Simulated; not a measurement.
Fm2+, configuration [Rn] 5f12. All-electron calculation, scalar-relativistic Kohn-Sham, PBE, spin-unpolarised, spherical densities, finite nucleus; Fermi nuclear charge, rms radius 5.89 fm (estimated from 0.836 A^(1/3) + 0.57 fm). Program: a radial shooting solver on a logarithmic mesh with Libxc functionals.

X-ray form factor f0, the Fourier transform of the density (f0(0) = 98):

| sin(theta)/lambda (1/angstrom) | f0 (electrons) |
|---|---|
| 0.05 | 97.046 |
| 0.1 | 94.362 |
| 0.15 | 90.396 |
| 0.2 | 85.705 |
| 0.25 | 80.782 |
| 0.3 | 75.978 |
| 0.4 | 67.400 |
| 0.5 | 60.380 |
| 0.6 | 54.632 |
| 0.8 | 45.736 |
| 1 | 39.155 |
| 1.25 | 32.910 |
| 1.5 | 27.890 |
| 2 | 20.252 |

Cost: the calculation behind this took 0.18 s on one thread (processor not recorded).
